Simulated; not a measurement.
## One arrangement of a pair

The pair of CH3Cl (SMILES CCl, atoms 1–5) and AlSi2H7O3 (SMILES [SiH3]O[Al](O)O[SiH3], atoms 6–18), both closed shells, in one local arrangement (a lower one may exist), relaxed at PBE0-D4/def2-TZVP:

```csv
atom,x (Å),y (Å),z (Å)
C1,-0.5894,0.2914,-2.2237
Cl2,-1.9614,0.0216,-1.1069
H3,-1.0147,0.4697,-3.2071
H4,0.0263,-0.6038,-2.2119
H5,-0.0415,1.1563,-1.8606
Si6,0.4778,2.7546,1.0077
O7,0.1483,1.1760,0.9201
Al8,-0.7244,-0.2711,1.0107
O9,-2.0494,-0.3479,2.0652
O10,0.1221,-1.6801,0.5975
Si11,1.2791,-2.6577,0.0427
H12,1.8395,2.9731,1.5649
H13,-0.5069,3.4858,1.8499
H14,0.4405,3.3469,-0.3636
H15,-2.4050,-1.1786,2.3737
H16,1.4201,-2.5032,-1.4376
H17,2.5995,-2.3541,0.6586
H18,0.9394,-4.0788,0.3201
```

Computed with an electronic-structure code (basis: def2-TZVPPD, with def2-QZVPPD for the basis limit); correlated methods freeze the cores. B3LYP uses VWN-RPA correlation. Extrapolation: Hartree–Fock as exp(−7.88 √X), correlation as X^−2.97. Interaction energies count from these two fragments, frozen as in the pair, with the counterpoise correction; negative means bound.

(1) What is the interaction energy by CCSD(T) at an estimated basis limit (MP2 extrapolated from triple and quadruple zeta, plus CCSD(T) − MP2 in triple zeta)? (An estimate is asked for; the value comes from the calculation.)

The T1 diagnostic stays at or below 0.013.

Results:

(1) By the calculation: -16.21 kcal/mol. Hartree–Fock alone gives -9.41 kcal/mol at the basis limit. It counts from the two fragments frozen as in the pair.

The same quantity by other methods in triple zeta, and each one's difference from that estimate:
```json
{"method": "PBE-D4", "E_int (kcal/mol)": "-16.64", "difference": "-0.42"}
{"method": "revPBE-D4", "E_int (kcal/mol)": "-16.46", "difference": "-0.24"}
{"method": "BLYP-D4", "E_int (kcal/mol)": "-15.52", "difference": "0.69"}
{"method": "r2SCAN-D4", "E_int (kcal/mol)": "-17.45", "difference": "-1.23"}
{"method": "B97M-V", "E_int (kcal/mol)": "-16.79", "difference": "-0.58"}
{"method": "PBE0-D4", "E_int (kcal/mol)": "-17.40", "difference": "-1.19"}
{"method": "B3LYP-D4", "E_int (kcal/mol)": "-16.48", "difference": "-0.27"}
{"method": "HSE06-D4", "E_int (kcal/mol)": "-17.24", "difference": "-1.03"}
{"method": "wB97X-V", "E_int (kcal/mol)": "-16.53", "difference": "-0.32"}
{"method": "wB97M-V", "E_int (kcal/mol)": "-16.81", "difference": "-0.59"}
{"method": "B2PLYP", "E_int (kcal/mol)": "-12.35", "difference": "3.86"}
{"method": "HF", "E_int (kcal/mol)": "-9.26", "difference": "6.96"}
{"method": "MP2", "E_int (kcal/mol)": "-14.78", "difference": "1.43"}
{"method": "CCSD", "E_int (kcal/mol)": "-13.78", "difference": "2.43"}
{"method": "CCSD(T)", "E_int (kcal/mol)": "-14.73", "difference": "1.48"}
```
Differences are method less estimate.

Energy to bend the free fragments (PBE0-D4 minima) into their shapes in the pair, CCSD(T)/def2-TZVPPD: CH3Cl 0.05 kcal/mol; AlSi2H7O3 3.99 kcal/mol. This must be added to the interaction energy to get the binding energy from relaxed fragments.

Basis-set superposition shift (counterpoise-corrected less uncorrected): CCSD(T) 2.00; MP2 1.93; HF 0.22; PBE0-D4 0.27; wB97M-V 0.26 kcal/mol.

For scale, one of the runs: CCSD(T)/def2-TZVPPD, 522 basis functions, launched by `dft run in.yaml --threads 4 --pin off --events-out ev --progress --plain --max-ram 66560MiB --backend cuda --devices 0, --max-vram 37GiB`. The run took 31 s on 4 CPU threads and a share of one NVIDIA H100 (shared host), with 3 GiB of host memory at its peak.
